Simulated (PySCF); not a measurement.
## Removing the step error of a finite difference

System: H$_{2}$ClFO$_{2}$Si, singlet, geometry from GFN2-xTB. Level: PySCF with CAMB3LYP/6-31G, polarisability. Sums are taken with unrounded values, so a last digit can differ.

Second differences of the energy in a field along z gave a polarisability along z of 27.346 bohr³ at step 0.02 and 27.615 bohr³ at step 0.05 (atomic units).

Extrapolate to zero step.

The leading error of a symmetric difference goes as h², so A(h) = A0 + c h². Then c = (27.615 - (27.346))/(0.05² - 0.02²) = 128 (atomic units) and A0 = 27.346 - c × 0.02² = 27.295 bohr³. The analytic value from the same program and level is 27.296 bohr³: the smaller step missed it by 0.050, the extrapolation by -0.001.
